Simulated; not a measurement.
A set of 12 reactions (redistribution), with CCSD(T)/CBS values in kJ/mol:

```
                                                                                                         reaction     ΔE
                                                  `CB(F)[CH2][AlH2]` + `C[SiH3]` → `CB(F)[SiH3]` + `C[CH2][AlH2]`  121.4
`[SiH3][Sn]([SiH3])([Cl])[Cl]` + `Cl[SiH2][CH2][GaH2]` → `[SiH3][SiH2][CH2][GaH2]` + `[SiH3][Sn]([Cl])([Cl])[Cl]`   55.1
                                                `CBC[SiH2]F` + `F[SiH2]O[SiH3]` → `CBO[SiH2]F` + `F[SiH2]C[SiH3]`  -17.9
                        `CC(C)[O][In]([Cl])[Cl]` + `[GaH2][CH]1BO1` → `[Cl][In]([Cl])[CH]1BO1` + `CC(C)[O][GaH2]`  -30.9
                      `[SiH3][GeH]([SiH3])[Cl]` + `CNC(N)[SiH3]` → `NC([SiH3])N[SiH3]` + `[CH3][GeH]([SiH3])[Cl]`  -84.5
                                                      `CB(F)[CH2][AlH2]` + `BB(C)F` → `C[B](F)[AlH2]` + `BCB(C)F`   24.9
                                                    `N[SiH2]B(O)O` + `CO[SiH2]Br` → `OB(O)Br` + `CO[SiH2][SiH2]N`   20.8
                                         `[CH3][Sc]([NH2])[OH]` + `BC(Cl)BO` → `[CH3][Sc]([OH])[OH]` + `BC(Cl)BN`  -55.1
                                      `CB[BH][GaH2]` + `[NH2][AlH][SiH2]S` → `CB[BH][AlH][NH2]` + `S[SiH2][GaH2]`  -42.6
                                                `C[Se][SiH2]N` + `O[SiH2]C(F)F` → `N[SiH2]C(F)F` + `C[Se][SiH2]O`    4.0
                                      `CN([SiH3])[SiH2]O` + `O[SiH2]B(F)F` → `CN([SiH3])[SiH2]F` + `O[SiH2]B(O)F`  -39.9
                                                        `C[Se][GeH2][Cl]` + `CBF` → `C[Se]BF` + `[CH3][GeH2][Cl]`    4.1
```

Program: an electronic-structure code. Geometries: PBE0-D4/def2-TZVP. ΔE: electronic, gas phase. CCSD(T)/CBS is the MP2 limit (def2-TZVPP, def2-QZVPP) plus CCSD(T) − MP2 in def2-TZVPP, frozen cores. This one scheme is used for every species. DFT in def2-TZVPP. B3LYP here is the variant with VWN-RPA as its local correlation; programs differ in this. def2 core potentials past Kr. For Br, Ga, Ge, In, Sc, Se, Sn outer-core shells are correlated without core-valence functions, which leaves a few kJ/mol of doubt a bond. Scalar relativity is left out up to krypton. One conformer a species, not always the lowest. Close contacts that the SMILES don't draw, and that count in the energies: Ga···Cl 2.78 Å in `Cl[SiH2][CH2][GaH2]`; H···B 1.32 Å in `CB[BH][AlH][NH2]`.

(1) Give the mean, mean absolute and largest difference (level minus CCSD(T)/CBS, kJ/mol) for: PBE-D4, B3LYP-D4, ωB97X-V, ωB97M-V, PBE, r2SCAN, B3LYP, HF/def2-TZVPP, MP2/def2-TZVPP, CCSD/def2-TZVPP, CCSD(T)/def2-TZVPP, MP2/def2-QZVPP, SCS-MP2/def2-QZVPP, MP2/CBS(def2). (Best estimate.)

The largest T1 diagnostic in the set is 0.016, for `[GaH2][CH]1BO1` (customary mark 0.02).

CCSD(T)/CBS is a level of theory with its own doubt, and the functionals carry their triple-zeta basis error, so these figures describe this set and don't rank the functionals.

## Answers

(1) Computed: 
| level | mean | mean absolute | largest |
| --- | --- | --- | --- |
| PBE-D4 | -1.8 | 6.0 | 17.3 |
| B3LYP-D4 | 1.0 | 4.3 | 17.0 |
| ωB97X-V | 0.6 | 3.3 | 14.7 |
| ωB97M-V | 0.7 | 2.4 | 6.1 |
| PBE | -2.1 | 6.0 | 19.1 |
| r2SCAN | 0.0 | 2.5 | -6.1 |
| B3LYP | 0.6 | 5.1 | 21.7 |
| HF/def2-TZVPP | 5.1 | 11.0 | 74.3 |
| MP2/def2-TZVPP | -1.2 | 4.8 | -12.7 |
| CCSD/def2-TZVPP | 0.1 | 3.0 | 15.9 |
| CCSD(T)/def2-TZVPP | -0.9 | 1.9 | -6.9 |
| MP2/def2-QZVPP | -0.7 | 4.5 | -15.0 |
| SCS-MP2/def2-QZVPP | 0.0 | 2.5 | -8.0 |
| MP2/CBS(def2) | -0.3 | 4.6 | -16.2 |

Wall times of runs on species here (6 to 15 atoms): PBE-D4/def2-TZVPP single point (47 runs), 0.7 to 14 s each on 2 to 4 threads, plus one NVIDIA H100 GPU for 3 of the runs; B3LYP-D4/def2-TZVPP single point (47 runs), 0.9 to 19 s each on 2 to 4 threads, plus one NVIDIA H100 GPU for 3 of the runs; wB97X-V/def2-TZVPP single point (47 runs), 1.9 to 24 s each on 2 to 4 threads, plus one NVIDIA H100 GPU for 3 of the runs; CCSD(T)/def2-QZVPP single point, 14 s on one NVIDIA H100 GPU, with 2 threads; PBE0-D4/def2-TZVP relaxation (47 runs), 2.9 s to 6.4 min each on 2 to 4 threads, plus one NVIDIA H100 GPU for 3 of the runs; CCSD(T)/def2-TZVPP single point (47 runs), 3.9 s to 17 min each on 2 to 4 threads, plus one NVIDIA H100 GPU for 3 of the runs. They ran on various AMD EPYC, Arm Neoverse and Intel Xeon processors (where recorded). Some hosts and some GPUs were shared, so the times are rough. The program was a development build.
